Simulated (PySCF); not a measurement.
Ligand exchange on a metal centre used in film growth or etching (Y CH3-Br). All species are isolated molecules in the gas phase. One relaxed conformer stands for each flexible species; it need not be the lowest.

Calculation: B3LYP-D3(BJ)/def2-TZVP // PBE-D3(BJ)/def2-SVP in PySCF 2.14.0. B3LYP has the VWN-RPA correlation part, as in Gaussian. 

```csv
species,HOMO (eV),coordination number,LUMO (eV)
0 of 3 CH3 replaced by Br ([Y(CH3)3]),?,3,-2.08
1 of 3 CH3 replaced by Br ([Y(CH3)2(Br)]),-6.62,3,-2.48
2 of 3 CH3 replaced by Br,-7.18,?,?
3 of 3 CH3 replaced by Br ([Y(Br)3]),-8.23,3,-3.33
```

Question: What belongs in the gaps?

Answer: 
- 0 of 3 CH3 replaced by Br ([Y(CH3)3]), HOMO (eV): -6.13
- 2 of 3 CH3 replaced by Br, coordination number: 3
- 2 of 3 CH3 replaced by Br, LUMO (eV): -2.92
